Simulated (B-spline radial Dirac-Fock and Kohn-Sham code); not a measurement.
# Pa⁵⁺: N6-O45O45 lines in intermediate coupling

System: the Pa⁵⁺ ion in the configuration [Xe] 4f14 5d10 6s2 6p6, inside a Watson sphere of charge -5 and radius 1.8 Å (a model of the Madelung potential; inside it an electron's potential energy is raised by 40.0 eV).

Calculated with a radial atomic solver, using relaxed Dirac-Fock hole states (ΔSCF) with Breit and QED corrections and a finite nucleus. The two-hole levels come from diagonalising the Coulomb interaction among the jj configurations; intensities are independent-particle Coulomb rates. Kinetic energies are from the vacuum level. The model has no electron correlation.

```csv
kinetic energy (eV),J,leading jj holes (weight),leading LS term (weight),intensity (%)
121.6,0,O4O4 (0.95),¹S0 (0.62),15.9
127.0,2,O4O4 (0.97),³F2 (0.52),22.3
132.5,4,O4O5 (0.98),¹G4 (0.90),35.3
133.0,1,O4O5 (1.00),³P1 (1.00),5.4
134.0,2,O4O5 (0.97),³P2 (0.51),7.4
135.9,3,O4O5 (1.00),³F3 (1.00),7.4
137.5,0,O5O5 (0.95),³P0 (0.62),0.5
141.3,2,O5O5 (0.99),¹D2 (0.49),3.7
143.1,4,O5O5 (0.98),³F4 (0.90),2.1
```

The strongest line, by its leading LS label ¹G4, lies at 132.5 eV. The mean weight of the leading component is 0.98 in jj and 0.73 in LS coupling, so jj labels describe these levels better.
